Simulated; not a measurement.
Reaction (redistribution): `CC1=[N+](C)[In-]([Cl])([Cl])[N]1C` + `CSB(C)C` → `C[S][In]([Cl])[Cl]` + `CC1=[N+](C)[B-](C)(C)N1C`

Calculated with an electronic-structure code (gas phase, PBE0-D4/def2-TZVP geometries, no zero-point term in ΔE). CBS: MP2 limit from def2 TZ/QZ plus the TZ coupled-cluster correction, frozen cores. Functionals use def2-TZVPP. def2 core potentials past Kr. For In outer-core shells are correlated without core-valence functions, which leaves a few kJ/mol of doubt a bond. One conformer a species, not always the lowest.

`CC1=[N+](C)[In-]([Cl])([Cl])[N]1C`:

```xyz
18

C     0.868    0.789    1.327
C     0.137    0.135    0.205
N    -0.208   -1.143    0.240
C     0.076   -2.010    1.348
In   -1.130   -1.044   -1.715
Cl   -3.452   -1.109   -1.792
Cl   -0.008   -2.088   -3.464
N    -0.226    0.752   -0.907
C     0.035    2.136   -1.192
H     0.300    0.680    2.254
H     1.831    0.294    1.479
H     1.042    1.846    1.141
H     1.150   -2.086    1.555
H    -0.282   -3.013    1.117
H    -0.425   -1.688    2.270
H    -0.445    2.810   -0.473
H     1.107    2.364   -1.217
H    -0.368    2.375   -2.176
```

`CSB(C)C`:

Z-matrix (Å, degrees):
```
C
S 1 1.807
H 1 1.089 2 111.0
H 1 1.090 2 110.9 3 -122.2
H 1 1.089 2 107.4 3 119.0
B 2 1.786 1 105.9 3 57.3
C 6 1.569 2 115.8 1 -179.9
C 6 1.570 2 122.3 1 -1.1
H 7 1.096 6 109.9 2 125.3
H 7 1.097 6 109.3 2 -119.2
H 7 1.091 6 115.2 2 2.7
H 8 1.098 6 109.2 2 -74.8
H 8 1.093 6 113.5 2 43.2
H 8 1.092 6 112.4 2 166.7
```

`C[S][In]([Cl])[Cl]`:

Z-matrix (Å, degrees):
```
C
S 1 1.822
H 1 1.088 2 111.6
H 1 1.088 2 111.6 3 123.5
H 1 1.090 2 105.5 3 -118.3
In 2 2.348 1 100.9 3 -62.0
Cl 6 2.305 2 124.7 1 180.0
Cl 6 2.319 2 118.9 1 -0.1
```

`CC1=[N+](C)[B-](C)(C)N1C`:

Cartesian coordinates in Å:
```
C 2.237 -0.578 1.056
C 0.928 -0.221 0.454
N 0.693 0.318 -0.728
C 1.550 0.370 -1.867
B -0.881 0.236 -0.419
C -1.583 1.658 -0.213
C -1.646 -0.831 -1.333
N -0.287 -0.382 0.941
C -0.716 -0.579 2.286
H 2.143 -0.758 2.126
H 2.963 0.222 0.897
H 2.630 -1.486 0.591
H 2.603 0.326 -1.574
H 1.393 1.303 -2.414
H 1.357 -0.458 -2.561
H -0.992 2.339 0.408
H -2.566 1.549 0.260
H -1.756 2.158 -1.172
H -1.784 -0.450 -2.351
H -2.648 -1.043 -0.944
H -1.116 -1.786 -1.408
H -1.511 -1.328 2.324
H -1.111 0.347 2.720
H 0.101 -0.929 2.922
```

```
                            species  r2SCAN0-D4 energy (Eh)
`CC1=[N+](C)[In-]([Cl])([Cl])[N]1C`             -1377.94612
                          `CSB(C)C`              -542.75987
               `C[S][In]([Cl])[Cl]`             -1548.74974
         `CC1=[N+](C)[B-](C)(C)N1C`              -371.95078
```

Q: Work out ΔE.

A: ΔE = (-1548.74974) + (-371.95078) − (-1377.94612) − (-542.75987) = 0.00547 Eh = +14.4 kJ/mol. CCSD(T)/CBS gives +25.1 kJ/mol.

Largest T1 diagnostic among the species: 0.014.

Leaving LDA and LC-ωPBE aside and taking each functional with its dispersion term where it has one, the values, not all of them listed here, spread over 23.6 kJ/mol, from revPBE-D4 to B97M-V. LDA lies −6.6 kJ/mol from PBE without D4. At CCSD(T), def2-SVP lies −5.9 kJ/mol from the extrapolated value and def2-TZVPP −3.7 kJ/mol.

Wall times of runs on species here (8 to 24 atoms): revPBE-D4/def2-TZVPP single point (4 runs), 1.9 to 4.8 s each on 4 threads, plus one NVIDIA H100 GPU for 2 of the runs; PBE-D4/def2-TZVPP single point (4 runs), 2.2 to 6 s each on 4 threads, plus one NVIDIA H100 GPU for 2 of the runs; PBE0-D4/def2-TZVPP single point (4 runs), 3.1 to 4.5 s each on 4 threads, plus one NVIDIA H100 GPU for 2 of the runs; CCSD(T)/def2-SVP single point (4 runs), 3.4 to 6.5 s each on 4 threads, plus one NVIDIA H100 GPU for 2 of the runs; PBE0-D4/def2-TZVP relaxation (4 runs), 84 s to 1.9 min each on 4 threads, plus one NVIDIA H100 GPU for 2 of the runs; PBE0-D4/def2-TZVP vibrational analysis (2 runs), 2.8 to 5.2 min each on 4 threads. They ran on AMD EPYC 7R13 or Arm Neoverse V2 (where recorded). Some hosts and some GPUs were shared, so the times are rough. The program was a development build.
